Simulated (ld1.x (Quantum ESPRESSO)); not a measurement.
**Building the PAW potential for einsteinium (PW91, fully relativistic).**

```json
{"Element": "einsteinium (Es)", "Generator": "ld1.x (Quantum ESPRESSO) 7.5", "Type": "PAW", "Functional": "PW91", "Relativity": "fully relativistic", "Frozen core": "[Xe] 4f14 5d10", "Valence charge": "21", "Reference configuration": "5f11 6s2 6p6 6d0 7s2 7p0", "Partial waves": "6s (bound): rcut 1.65, rcutus 1.70 bohr; 7s (bound): rcut 1.65, rcutus 1.70 bohr; 6p (bound): rcut 2.20, rcutus 2.40 bohr; 7p (bound, empty): rcut 2.20, rcutus 2.40 bohr; 6d (bound, empty): rcut 2.00, rcutus 2.65 bohr; 6d channel at 0.55 Ry: rcut 2.00, rcutus 2.65 bohr; 5f (bound): rcut 1.45, rcutus 1.75 bohr; 5f channel at 1.1 Ry: rcut 1.45, rcutus 1.75 bohr", "Local potential": "all-electron potential smoothed inside 2.00 bohr (lloc = -1)", "Core correction": "a·sin(br)/r model core inside 1.20 bohr", "Augmentation charge": "BESSEL, radius 1.45 bohr"}
```

Open shells are filled in proportion to 2j + 1 (rel_dist='average').

All-electron outer shells of the reference configuration (PW91, scalar-relativistic, ld1.x):

```csv
shell,level (eV),outermost node (bohr),outermost maximum (bohr)
5p,-272.19,0.36,0.62
5d,-131.52,0.38,0.69
6s,-58.23,0.67,1.17
6p,-24.58,0.77,1.43
5f,-4.57,0.38,0.84
7s,-4.05,1.53,3.21
7p,-0.89,2.02,5.04
6d,-0.67,0.93,2.44
```

Task: Tests: 5f11 6s2 6p6 6d0 7s1 7p0; 5f11 6s2 6p6 6d0 7s0 7p0; 5f10 6s2 6p6 6d0 7s0 7p0; 5f11 6s2 6p6 6d0 7s1 7p1; 5f12 6s2 6p6 6d0 7s0 7p0; 5f10 6s2 6p6 6d1 7s2 7p0; 5f11 6s2 6p6 6d0 7s0 7p1. Which has the largest error in its energy relative to the reference configuration, and how large is it?

Result: 5f10 6s2 6p6 6d0 7s0 7p0, with +82 meV (all-electron minus pseudo) on +45.37 eV.

The ghost test of this file was not conclusive.

Timing: the run behind this needed 18 s on one thread (processor not recorded).
